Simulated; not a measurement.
The thorium ion Th9+ is in [Hg] 6p(1/2: 1, 3/2: 0). Method: Dirac Kohn-Sham, BLYP, spin-unpolarised, spherical densities, finite nucleus; Fermi nuclear charge, rms radius of each element as measured or else 0.836 A^(1/3) + 0.57 fm; computed with a radial shooting solver on a logarithmic mesh with Libxc functionals. Sub-shells are occupied by j as written (lower j first in brackets). One electron is removed from 5d3/2, 6s1/2, 6p1/2, 5d5/2 in turn, with full relaxation. Which removal costs least, and what does each cost?

Answer. 6p1/2 134.21 eV; 6s1/2 153.71 eV; 5d5/2 206.76 eV; 5d3/2 214.10 eV. The 6p1/2 electron leaves first.

Cost: 5 timed runs behind this took 0.22 to 0.25 s of wall time each (median 0.23 s), on one thread (processor not recorded).
